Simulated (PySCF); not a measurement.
## Heavy-atom effects in `[H][In]([CH2]C)[CH2]C`, C4H11In

Bonds: In1-C2, In1-C9, C2-C3, C9-C10. In1 carries H16; C2 carries H4, H5; C3 carries H6, H7, H8; C9 carries H11, H12; C10 carries H13, H14, H15.

Method: GIAO shieldings at PBE0/pcSseg-1 (x2c-TZVPall-2c with s functions decontracted on In), no solvent, finite nuclei, structure from PBE0-D3(BJ)/def2-SVP; PySCF integrals, density fitting.

Equivalent atoms are averaged.

Isotropic shieldings, scalar-relativistic X2C:
```tsv
atoms	σ (ppm)
In1	2187
C2/C9	169.9
C3/C10	169.8
H4/H5/H11/H12	30.49
H6/H7/H8/H13/H14/H15	29.83
H16	24.63
```

(1) What does spin–orbit coupling add to each value?

(2) How much does spin–orbit coupling lower the total energy, and what happens to the HOMO–LUMO gap?

## Answers

(1) 
| atoms | place against the nearest atom past Zn | spin change | σ, full (ppm) |
| --- | --- | --- | --- |
| In1 | itself | +821 | 3008 |
| C2/C9 | bonded | -7.1 | 162.9 |
| C3/C10 | 2 bonds away | +0.4 | 170.3 |
| H4/H5/H11/H12 | 2 bonds away | -0.04 | 30.45 |
| H6/H7/H8/H13/H14/H15 | 3 bonds away | -0.15 | 29.68 |
| H16 | bonded | -5.04 | 19.59 |

Spin change: spin–orbit X2C less spin-free X2C; at a heavy nucleus it also holds the spin-dependent field terms, which shield all compounds of the element alike (a few ppm at F already). Among H and C the largest spin change is at C2/C9 (bonded): deshielded by 7.1 ppm, so its chemical shift rises against a spin-free estimate.

(2) With screened-nuclear spin–orbit coupling the energy falls by 19.7 eV, nearly all of it in the cores of the heavy atoms; the gap stays at 5.41 eV.

Cost: of two timed runs behind this (inputs of 16 atoms), the shorter needed 33 s of wall time and the longer 89 s, on one thread of Intel Xeon 6975P-C. The hosts were shared with other jobs, which can slow a run.
